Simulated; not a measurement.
Results of a calculation; reference values are marked as such.
Correlation energies from several functionals, in hartree. Species: Ge21+ [Ne] 3s1; Cr+ [Ar] 3d5; Po+ [Hg] 6p3. Code: a radial shooting solver on a logarithmic mesh with Libxc functionals. Model: non-relativistic Kohn-Sham, exchange-only LDA, spin-polarised, spherical densities, point nucleus. Every spin shell is full or empty, so the densities are truly spherical. Functionals are evaluated on that one density, not self-consistently.

| functional | Ge21+ | Cr+ | Po+ |
|---|---|---|---|
| PW92 | -1.2158 | -1.9177 | -8.6955 |
| VWN5 | -1.2207 | -1.9274 | -8.7310 |
| Wigner | -0.56982 | -1.1088 | -4.4273 |
| PBE | -0.44913 | -0.97398 | -5.1270 |
| PW91 | -0.53298 | -1.0634 | -5.5003 |
| AM05 | -1.1011 | -1.7576 | -8.2029 |
| OP (B88) | -0.51390 | -0.96688 | -4.4135 |
| TPSS | -0.45098 | -0.97611 | -5.1223 |
| Tao-Mo | -0.41254 | -0.91619 | -5.0125 |

Time and hardware: 3 timed runs behind this took 0.11 to 0.32 s of wall time each, on one thread (processor not recorded).
